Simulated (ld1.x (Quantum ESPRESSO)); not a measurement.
## caesium: TM pseudisation with PBE, fully relativistic reference atom.

ld1.x (Quantum ESPRESSO) 7.5 input, shortened:

```
&input
   title='Cs', zed=55., rel=2, dft='PBE', iswitch=3,
   config='[Xe] 5d1 6s0 6p0', rel_dist='average'
 /
 &inputp
   pseudotype=2, tm=.true., lloc=2,
   nlcc=.true.
 /
3
5S  1  0   2.00   0.00  1.75  1.75  0.0
5P  2  1   6.00   0.00  2.10  2.10  0.0
5D  3  2   1.00   0.00  4.20  4.20  0.0
 &test
   configts(1)='5s2 5p6 5d1 6s0 6p0'
 /
```

Open shells are filled in proportion to 2j + 1 (rel_dist='average').

All-electron outer shells of the reference configuration (PBE, scalar-relativistic, ld1.x):

```json
{"shell": "4p", "level (eV)": "-160.99", "outermost node (bohr)": "0.36", "outermost maximum (bohr)": "0.67"}
{"shell": "4d", "level (eV)": "-74.42", "outermost node (bohr)": "0.33", "outermost maximum (bohr)": "0.72"}
{"shell": "5s", "level (eV)": "-26.87", "outermost node (bohr)": "0.82", "outermost maximum (bohr)": "1.54"}
{"shell": "5p", "level (eV)": "-13.69", "outermost node (bohr)": "0.89", "outermost maximum (bohr)": "1.79"}
{"shell": "6s", "level (eV)": "-2.22", "outermost node (bohr)": "2.11", "outermost maximum (bohr)": "4.68"}
{"shell": "6p", "level (eV)": "-0.94", "outermost node (bohr)": "2.61", "outermost maximum (bohr)": "7.34"}
{"shell": "5d", "level (eV)": "-0.58", "outermost node (bohr)": "1.06", "outermost maximum (bohr)": "3.46"}
```

(1) Estimate the cutoffs (Ry, on a coarse ladder) from which the occupation-weighted sum of valence levels, in a spherical-Bessel basis at the reference potential, stays within 10 and 1 mRy of its value at 400 Ry.

(2) Does the potential have ghost states?

(3) Which valence shell sets the plane-wave cutoff?

## Answers

(1) 40 Ry and 70 Ry.

(2) Ghost state, extra bound levels that the all-electron valence spectrum of the same l lacks: s at -10.8 eV. A true bound ghost makes a file unfit for plane-wave use. The logarithmic derivative shows an extra or strongly shifted pseudo pole above the reference energy (s near -0.78 Ry).

(3) 5s: its level needs 45 Ry to come within 1 mRy, against 30 Ry for 5p.

Its largest configuration-test error is +13 meV (5s2 5p6 5d0 6s0 6p0). 6 of 7 tests not solved or not reliable. Not counted: 5s2 5p6 5d0.5 6s0.5 6p0 (solver errors, printed error -515 eV); 5s2 5p6 5d0 6s0.5 6p0 (solver errors, printed error -490 eV); 5s2 5p6 5d0 6s1 6p0 (solver errors, printed error -483 eV); 3 more.

The calculation behind this took 5.8 s of wall time on one thread (processor not recorded).
